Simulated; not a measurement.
Species: Rn3+. Configuration: [Hg] 6p2.75 7s0.25 (fractional occupations, a model configuration). Calculated with a radial shooting solver on a logarithmic mesh with Libxc functionals: Dirac Kohn-Sham, LDA (Slater exchange, VWN5 correlation), spin-unpolarised, spherical densities, finite nucleus; open shells are shared between the two j in proportion to 2j + 1; Fermi nuclear charge, rms radius 5.6915 fm.

Normalised radial functions P(r) = r R(r) (large component), r in bohr:

```
   r/bohr * 5p3/2 (the largest magnitude, 1.26, reaches the edge; | marks zero)
0.0005854                             *
0.0007998                             *
 0.001101                             *
 0.001505                             *
 0.002056                             *
 0.002831                             *
 0.003867                             |*
 0.005283                             |*
 0.007218                             | *
  0.00994                             | *
  0.01358                             |   *
  0.01855                             |    *
  0.02555                             |      *
   0.0349                             |       *
  0.04768                             |     *
  0.06566                             |*
  0.08971                       *     |
   0.1226                   *         |
   0.1674                        *    |
   0.2306                             |       *
    0.315                             |              *
   0.4303                             |    *
   0.5926            *                |
   0.8096  *                          |
    1.106         *                   |
    1.523                     *       |
    2.081                           * |
    2.843                             *
    3.884                             *
    5.348                             *
    7.307                             *
    9.982                             *
```

5p3/2: eigenvalue -151.45 eV, 3 radial nodes at r = 0.0679, 0.193, 0.463 bohr, <r> = 0.894 bohr, 90 % of the charge inside 1.28 bohr.

The run behind this took 0.25 s on one thread of Arm Neoverse N1. The host was shared with other jobs, which can slow a run.
